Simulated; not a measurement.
Species: Rh III. Configuration: [Kr] 4d7. All-electron calculation, Dirac Kohn-Sham, LDA (Slater exchange, Perdew-Wang correlation), spin-unpolarised, spherical densities, point nucleus; open shells fill j = l - 1/2 first. Program: a radial shooting solver on a logarithmic mesh with Libxc functionals.

Unscreened Slater integrals over Kohn-Sham orbitals (hartree). Large and small components are both included. Empty in this configuration: 5s1/2.

F0(4d5/2,4d5/2): 0.62425
F2(4d5/2,4d5/2): 0.30931
F4(4d5/2,4d5/2): 0.20129
F0(4d5/2,4d3/2): 0.62773
F2(4d5/2,4d3/2): 0.31103
G2(4d5/2,4d3/2): 0.31090
G4(4d5/2,4d3/2): 0.20236
F0(4d5/2,4p3/2): 0.70679
F2(4d5/2,4p3/2): 0.34425
G1(4d5/2,4p3/2): 0.43119
G3(4d5/2,4p3/2): 0.26243
F0(4d5/2,4p1/2): 0.71390
G3(4d5/2,4p1/2): 0.25953
F0(4d5/2,5s1/2): 0.40847
G2(4d5/2,5s1/2): 0.078266
F0(4d3/2,4d3/2): 0.63128
F2(4d3/2,4d3/2): 0.31283
F0(4d3/2,4p3/2): 0.71184
F2(4d3/2,4p3/2): 0.34800
G1(4d3/2,4p3/2): 0.43708
G3(4d3/2,4p3/2): 0.26612
F0(4d3/2,4p1/2): 0.71913
G1(4d3/2,4p1/2): 0.43327
F0(4d3/2,5s1/2): 0.40928
G2(4d3/2,5s1/2): 0.076270
F0(4p3/2,4p3/2): 0.83021
F2(4p3/2,4p3/2): 0.43426
F0(4p3/2,4p1/2): 0.84196
G2(4p3/2,4p1/2): 0.43928
F0(4p3/2,5s1/2): 0.42604
G1(4p3/2,5s1/2): 0.030993
F0(4p1/2,4p1/2): 0.85434
F0(4p1/2,5s1/2): 0.42741
G1(4p1/2,5s1/2): 0.029436
F0(5s1/2,5s1/2): 0.34155

Run time: the run behind this took 0.22 s of wall time on one thread (processor not recorded).
